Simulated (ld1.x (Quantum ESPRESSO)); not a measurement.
**magnesium: TM pseudisation with PBEsol, non-relativistic reference atom.**

ld1.x (Quantum ESPRESSO) 7.5 was run on this input:

```
&input
   title='Mg', zed=12., rel=0, dft='PBESOL', iswitch=3,
   config='[Ne] 3s1.75 3p0.25 3d-2',
   nld=3, rlderiv=0.85, eminld=-8.0, emaxld=5.0, deld=0.04
 /
 &inputp
   pseudotype=2, tm=.true., lloc=-1, rcloc=0.60,
   nlcc=.true., new_core_ps=.true., rcore=0.35,
   file_pseudopw='Mg.UPF', file_wfcaegen='ae.wfc', file_wfcncgen='nc.wfc', file_beta='beta', file_chi='chi'
 /
3
2S  1  0   2.00   0.00  0.65  0.65  0.0
2P  2  1   6.00   0.00  0.70  0.70  0.0
3D  3  2  -2.00   0.20  0.75  0.75  0.0
 &test
   configts(1)='2s2 2p6 3s1.75 3p0.25'
 /
```

Command:

```bash
ld1.x < Mg.in > Mg.out
```

Resulting log (shortened: banner, matrices, multipoles, cross overlaps and the repeated all-electron block are left out):

```
Program LD1 v.7.5
     --------------------------- All-electron run ----------------------------

     Mg

     atomic number is 12.00
     dft =PBESOL   lsd =0 sic =0 latt =0  beta=0.20 tr2=1.0E-14
     Exchange-correlation= PBESOL
                           (   1   4  10   8   0   0   0)
     mesh =1129 r(mesh) = 100.99726 a.u. xmin = -7.00 dx = 0.01250
     1 Ry =  13.60569312 eV

     n l     nl                  e(Ry)          e(Ha)          e(eV)
     1 0     1S 1( 2.00)       -92.2220       -46.1110     -1254.7437
     2 0     2S 1( 2.00)        -5.8684        -2.9342       -79.8434
     2 1     2P 1( 6.00)        -3.4641        -1.7320       -47.1314
     3 0     3S 1( 1.75)        -0.3625        -0.1813        -4.9324
     3 1     3P 1( 0.25)        -0.1119        -0.0559        -1.5220

     final scf error:  3.7E-15 reached in  21 iterations

     Etot =    -398.973244 Ry,    -199.486622 Ha,   -5428.307528 eV

     Ekin =     398.146969 Ry,     199.073484 Ha,    5417.065471 eV
     Encl =    -956.395750 Ry,    -478.197875 Ha,  -13012.427083 eV
     Eh   =     190.946703 Ry,      95.473351 Ha,    2597.962238 eV
     Exc  =     -31.671165 Ry,     -15.835583 Ha,    -430.908154 eV

     normalization and overlap integrals

     s(1S/1S) =  1.000000  <r> =   0.1311  <r2> =    0.0232  r(max) =   0.0854
     s(2S/2S) =  1.000000  <r> =   0.7000  <r2> =    0.5901  r(max) =   0.5502
     s(2P/2P) =  1.000000  <r> =   0.6898  <r2> =    0.6117  r(max) =   0.4796
     s(3S/3S) =  1.000000  <r> =   3.1354  <r2> =   11.5187  r(max) =   2.5602
     s(3P/3P) =  1.000000  <r> =   4.4896  <r2> =   24.3472  r(max) =   3.4559

     ------------------------ End of All-electron run ------------------------

     --------------------- Generating NC pseudopotential ---------------------

      Generating local potential from pseudized AE potential:
      Matching radius rcloc =   0.6000

      Local pseudo, rcloc= 0.601 Estimated cut-off energy=    66.35 Ry

      Computing core charge for nlcc:

       r > 0.35 : true rho core
      Core charge pseudized with two Bessel functions
      Integrated core pseudo-charge :   2.54

      Wfc   2S  rcut= 0.647  Using Troullier-Martins method

      Wfc   2P  rcut= 0.698  Using Troullier-Martins method

      Wfc   3D  rcut= 0.752  Using Troullier-Martins method

     ------------------- End of pseudopotential generation -------------------

     Computing logarithmic derivative in   0.84693
     Computing logarithmic derivative in   0.84693
     Computing the partial wave expansion
     R is outside the sphere for l=    0 j= 0.00
     R is outside the sphere for l=    1 j= 0.00
     R is outside the sphere for l=    2 j= 0.00

     ---------------------- Testing the pseudopotential ----------------------

     Mg

     atomic number is 12.00   valence charge is 10.00
     dft =PBESOL   lsd =0 sic =0 latt =0  beta=0.20 tr2=1.0E-14
     mesh =1129 r(mesh) = 100.99726 xmin = -7.00 dx = 0.01250

     n l     nl             e AE (Ry)        e PS (Ry)    De AE-PS (Ry)
     1 0     2S   1( 2.00)       -5.86838       -5.86838        0.00000
     2 1     2P   1( 6.00)       -3.46410       -3.46410       -0.00000
     2 0     3S   1( 1.75)       -0.36252       -0.36342        0.00090
     3 1     3P   1( 0.25)       -0.11186       -0.11172       -0.00014

     eps = 3.7E-15  iter = 14

     Etot =    -398.973244 Ry,    -199.486622 Ha,   -5428.307528 eV
     Etotps =  -128.420454 Ry,     -64.210227 Ha,   -1747.249287 eV

     Ekin =      96.850910 Ry,      48.425455 Ha,    1317.723756 eV
     Encl =    -291.777983 Ry,    -145.888991 Ha,   -3969.841696 eV
     Ehrt =      97.802765 Ry,      48.901383 Ha,    1330.674410 eV
     Ecxc =     -19.792495 Ry,      -9.896248 Ha,    -269.290615 eV
     (Ecc =      -2.166998 Ry,      -1.083499 Ha,     -29.483513 eV)
     Epseu=     -11.503651 Ry,      -5.751825 Ha,    -156.515144 eV

     ---------------------- End of pseudopotential test ----------------------
```

ld1.x takes every shell without a wave as core, so the model core holds the 3p, 3s electrons as well and exchange and correlation see them twice. This cancels in the reference configuration, but the file is broken for other ones, and its errors say nothing about a proper core correction.

Generation and configuration tests took about 0.96 s on one core of a shared server CPU.

Transferability test of the new file with ld1.x, input:

```
&input
   title='Mg', zed=12., rel=0, dft='PBESOL', iswitch=2,
   config='[Ne] 3s1.75 3p0.25 3d-2'
 /
 &test
   file_pseudo='Mg.UPF', nconf=8,
   configts(1)='2s2 2p6 3s1.75 3p0.25',
   configts(2)='2s2 2p6 3s2 3p0',
   configts(3)='2s2 2p6 3s1 3p0',
   configts(4)='2s2 2p6 3s0 3p0',
   configts(5)='2s2 2p6 3s1.5 3p0',
   configts(6)='2s2 2p6 3s0 3p1',
   configts(7)='2s1 2p6 3s2 3p0',
   configts(8)='2s2 2p6 3s1 3p1'
 /
```

```bash
ld1.x < Mg.test.in > Mg.test.out
```

Pseudopotential blocks of its output, shortened (energy terms left out):

```
     ---------------------- Testing the pseudopotential ----------------------

     n l     nl             e AE (Ry)        e PS (Ry)    De AE-PS (Ry)
     1 0     2S   1( 2.00)       -5.86838       -5.86838        0.00000
     2 1     2P   1( 6.00)       -3.46410       -3.46410       -0.00000
     2 0     3S   1( 1.75)       -0.36252       -0.36342        0.00090
     3 1     3P   1( 0.25)       -0.11186       -0.11172       -0.00014

     eps = 3.4E-15  iter = 14

     Etot =    -398.973245 Ry,    -199.486622 Ha,   -5428.307529 eV
     Etotps =  -128.420454 Ry,     -64.210227 Ha,   -1747.249287 eV

     ---------------------- End of pseudopotential test ----------------------

          ---------------------- Testing the pseudopotential ----------------------

     n l     nl             e AE (Ry)        e PS (Ry)    De AE-PS (Ry)
     1 0     2S   1( 2.00)       -5.82855       -5.83086        0.00231
     2 1     2P   1( 6.00)       -3.42452       -3.42674        0.00222
     2 0     3S   1( 2.00)       -0.34342       -0.34435        0.00093
     3 1     3P   1( 0.00)       -0.09649       -0.09800        0.00152

     eps = 2.9E-15  iter = 14

     Etot =    -399.035432 Ry,    -199.517716 Ha,   -5429.153632 eV
     Etotps =  -128.482717 Ry,     -64.241359 Ha,   -1748.096423 eV
     dEtot_ae =      -0.062187 Ry
     dEtot_ps =      -0.062263 Ry,   Delta E=       0.000076 Ry

     ---------------------- End of pseudopotential test ----------------------

          ---------------------- Testing the pseudopotential ----------------------

     n l     nl             e AE (Ry)        e PS (Ry)    De AE-PS (Ry)
     1 0     2S   1( 2.00)       -6.49363       -6.50170        0.00808  !
     2 1     2P   1( 6.00)       -4.08882       -4.09696        0.00815  !
     2 0     3S   1( 1.00)       -0.82999       -0.86208        0.03209  !
     3 1     3P   1( 0.00)       -0.51562       -0.55010        0.03448  !

     eps = 8.9E-15  iter = 13

     Etot =    -398.454149 Ry,    -199.227074 Ha,   -5421.244870 eV
     Etotps =  -127.887065 Ry,     -63.943532 Ha,   -1739.992158 eV
     dEtot_ae =       0.519096 Ry
     dEtot_ps =       0.533389 Ry,   Delta E=      -0.014293 Ry

     ---------------------- End of pseudopotential test ----------------------

          ---------------------- Testing the pseudopotential ----------------------

     n l     nl             e AE (Ry)        e PS (Ry)    De AE-PS (Ry)
     1 0     2S   1( 2.00)       -7.30086       -7.30918        0.00832  !
     2 1     2P   1( 6.00)       -4.89416       -4.90332        0.00916  !
     2 0     3S   1( 0.00)       -1.32338       -1.45056        0.12718  !
     3 1     3P   1( 0.00)       -0.93482       -1.08794        0.15313  !

     eps = 6.0E-18  iter =  9

     Etot =    -397.366911 Ry,    -198.683455 Ha,   -5406.452247 eV
     Etotps =  -126.734938 Ry,     -63.367469 Ha,   -1724.316669 eV
     dEtot_ae =       1.606334 Ry
     dEtot_ps =       1.685516 Ry,   Delta E=      -0.079183 Ry

     ---------------------- End of pseudopotential test ----------------------

          ---------------------- Testing the pseudopotential ----------------------

     n l     nl             e AE (Ry)        e PS (Ry)    De AE-PS (Ry)
     1 0     2S   1( 2.00)       -6.14109       -6.14669        0.00561  !
     2 1     2P   1( 6.00)       -3.73674       -3.74232        0.00558  !
     2 0     3S   1( 1.50)       -0.57855       -0.59187        0.01333  !
     3 1     3P   1( 0.00)       -0.29572       -0.31011        0.01438  !

     eps = 2.3E-15  iter = 14

     Etot =    -398.805798 Ry,    -199.402899 Ha,   -5426.029303 eV
     Etotps =  -128.249715 Ry,     -64.124858 Ha,   -1744.926271 eV
     dEtot_ae =       0.167447 Ry
     dEtot_ps =       0.170739 Ry,   Delta E=      -0.003292 Ry

     ---------------------- End of pseudopotential test ----------------------

          ---------------------- Testing the pseudopotential ----------------------

     n l     nl             e AE (Ry)        e PS (Ry)    De AE-PS (Ry)
     1 0     2S   1( 2.00)       -6.62768       -6.62400       -0.00368
     2 1     2P   1( 6.00)       -4.22129       -4.21825       -0.00305
     2 0     3S   1( 0.00)       -0.88503       -0.91555        0.03052  !
     3 1     3P   1( 1.00)       -0.56917       -0.59419        0.02502  !

     eps = 3.4E-15  iter = 10

     Etot =    -398.139075 Ry,    -199.069537 Ha,   -5416.958069 eV
     Etotps =  -127.570331 Ry,     -63.785165 Ha,   -1735.682775 eV
     dEtot_ae =       0.834170 Ry
     dEtot_ps =       0.850123 Ry,   Delta E=      -0.015953 Ry

     ---------------------- End of pseudopotential test ----------------------

          ---------------------- Testing the pseudopotential ----------------------

     n l     nl             e AE (Ry)        e PS (Ry)    De AE-PS (Ry)
     1 0     2S   1( 1.00)       -7.57312       -7.58603        0.01291  !
     2 1     2P   1( 6.00)       -5.18556       -5.20000        0.01444  !
     2 0     3S   1( 2.00)       -1.03968       -1.04304        0.00336
     3 1     3P   1( 0.00)       -0.65806       -0.66616        0.00810  !

     eps = 6.9E-15  iter = 14

     Etot =    -392.355172 Ry,    -196.177586 Ha,   -5338.264064 eV
     Etotps =  -121.793156 Ry,     -60.896578 Ha,   -1657.080300 eV
     dEtot_ae =       6.618073 Ry
     dEtot_ps =       6.627298 Ry,   Delta E=      -0.009226 Ry

     ---------------------- End of pseudopotential test ----------------------

          ---------------------- Testing the pseudopotential ----------------------

     n l     nl             e AE (Ry)        e PS (Ry)    De AE-PS (Ry)
     1 0     2S   1( 2.00)       -5.98043       -5.97283       -0.00760  !
     2 1     2P   1( 6.00)       -3.57531       -3.56798       -0.00733  !
     2 0     3S   1( 1.00)       -0.41235       -0.41344        0.00109
     3 1     3P   1( 1.00)       -0.15132       -0.14758       -0.00373

     eps = 3.9E-15  iter = 12

     Etot =    -398.781226 Ry,    -199.390613 Ha,   -5425.694986 eV
     Etotps =  -128.226207 Ry,     -64.113103 Ha,   -1744.606419 eV
     dEtot_ae =       0.192018 Ry
     dEtot_ps =       0.194247 Ry,   Delta E=      -0.002229 Ry

     ---------------------- End of pseudopotential test ----------------------
```
